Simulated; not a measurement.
`[GeH3][SiH]1BO1` and `CB1O[SiH]1[GeH3]` differ in one atom or group.

PBE0-D4/def2-TZVP geometries, multiplicity 1.

Scalar relativity is left out up to krypton.

```
                                          property  `[GeH3][SiH]1BO1`
  size of the dipole moment (B3LYP/def2-TZVPP) / D               1.10
                 LUMO energy (PBE/def2-TZVPP) / eV              -2.06
             HOMO energy (ωB97M-V/def2-TZVPP) / eV              -9.05
size of the dipole moment (ωB97M-V/def2-TZVPP) / D               1.13
               HOMO–LUMO gap (PBE/def2-TZVPP) / eV               3.82
             HOMO–LUMO gap (B3LYP/def2-TZVPP) / eV               5.47
```

(1) Give the same properties after the change, and the shifts. (Estimate.)

Answers

(1) The calculation gave: 
| property | `CB1O[SiH]1[GeH3]` | shift |
| --- | --- | --- |
| size of the dipole moment (B3LYP/def2-TZVPP) / D | 1.23 | 0.13 |
| LUMO energy (PBE/def2-TZVPP) / eV | -1.71 | 0.35 |
| HOMO energy (ωB97M-V/def2-TZVPP) / eV | -8.77 | 0.28 |
| size of the dipole moment (ωB97M-V/def2-TZVPP) / D | 1.23 | 0.10 |
| HOMO–LUMO gap (PBE/def2-TZVPP) / eV | 3.91 | 0.09 |
| HOMO–LUMO gap (B3LYP/def2-TZVPP) / eV | 5.42 | -0.05 |

With PBE0 the HOMO rises by 0.27 eV and the LUMO rises by 0.21 eV, so the gap narrows by about 0.06 eV. PBE moves the HOMO by 0.26 eV and ωB97M-V by 0.28 eV. Dipoles are sizes alone; their direction can turn.

B3LYP here is the variant with VWN-RPA as its local correlation; programs differ in this.

Positive LUMOs are unbound, so they and the gaps depend on the basis.

Wall times of runs on species here (9 to 12 atoms): PBE0-D4/def2-TZVPP single point (2 runs), 0.95 to 4 s each; B97M-V/def2-TZVPP single point, 2.5 s; wB97M-V/def2-TZVPP single point (2 runs), 3.1 to 14 s each; PBE0-D4/def2-TZVP vibrational analysis, 37 s; PBE0-D4/def2-TZVP relaxation (2 runs), 17 to 69 s each. They ran on 4 threads of AMD EPYC 9R45 or Arm Neoverse V2. The hosts were shared, and the program was a development build.
